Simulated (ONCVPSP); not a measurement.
boron (B): ONCV pseudisation with PBE, scalar-relativistic reference atom.

```
Element                 : boron (B)
Generator               : ONCVPSP 4.0.1
Type                    : optimised norm-conserving Vanderbilt (ONCV)
Functional              : PBE
Relativity              : scalar-relativistic
Frozen core             : [He]
Valence charge          : 3
Reference configuration : 2s2 2p1
Partial waves           : 2s: rc 1.00 bohr, ncon 4, nbas 7, qcut 8.3 1/bohr, local; 2p: rc 4.00 bohr, ncon 4, nbas 8, qcut 3.3 1/bohr, 2 projectors, debl 3.5 Ha; d scattering state at 0.03 Ha: rc 4.15 bohr, ncon 3, nbas 7, qcut 2 1/bohr, 1 projector
Local potential         : the s channel
Core correction         : Teter function, fcfact 1.75, rcfact 1.2
```

Task: Does this generation succeed?

Result: No. ONCVPSP 4.0.1 stopped with "optimize: ERROR ps0norm > uunorm, code will stop": the continuity conditions at rc already need more norm inside rc than the all-electron wave has, so norm conservation cannot be met. It happened in the s channel.

Timing: the ONCVPSP run behind this lasted 0.2 s of wall time on one thread (processor not recorded).
